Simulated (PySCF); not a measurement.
The aim was a calculation of C3H3 (SMILES [C-]#CC), charge -1, singlet, at a GFN2-xTB geometry with HF/6-31+G*, IEF-PCM(water) in PySCF.

PySCF was given this input:
```python
from pyscf import gto, scf, solvent

mol = gto.M(
    atom='''
C     0.001792   -0.000830    0.348052
C     0.008117   -0.003758    1.576479
C    -0.005887    0.002725   -1.143303
H     0.039631    1.028479   -1.560260
H     0.855571   -0.549931   -1.568224
H    -0.919337   -0.467375   -1.558888
''',
    basis='6-31+g*',
    charge=-1,
    spin=0,
    verbose=3,
)

mf = scf.RHF(mol)
mf = mf.PCM()
mf.with_solvent.method = 'IEF-PCM'
mf.with_solvent.eps = 'water'
mf.kernel()
```

Output, abridged:

```
WARN: PCM is an experimental feature. It is still in testing.
Features and APIs may be changed in the future.

Traceback (most recent call last):
  File "input.py", line 22, in <module>
  File "<string>", line 2, in kernel
  File "site-packages/pyscf/scf/hf.py", line 2099, in scf
  File "site-packages/pyscf/scf/hf.py", line 132, in kernel
  File "site-packages/pyscf/solvent/_attach_solvent.py", line 88, in get_veff
  File "site-packages/pyscf/solvent/ddcosmo.py", line 764, in kernel
  File "site-packages/pyscf/solvent/pcm.py", line 470, in _get_vind
  File "site-packages/pyscf/solvent/pcm.py", line 433, in build
TypeError: unsupported operand type(s) for -: 'str' and 'float'
```

Question: Why isn't this the intended calculation, and what should change?

Answer: Eps was given the solvent's name. The run stops with an error: `TypeError: unsupported operand type(s) for -: 'str' and 'float'`. Mend: 78.3553.
```diff
 mf.with_solvent.method = 'IEF-PCM'
-mf.with_solvent.eps = 'water'
+mf.with_solvent.eps = 78.3553
 mf.kernel()
```
The mended run converges to -115.35914 Eh.
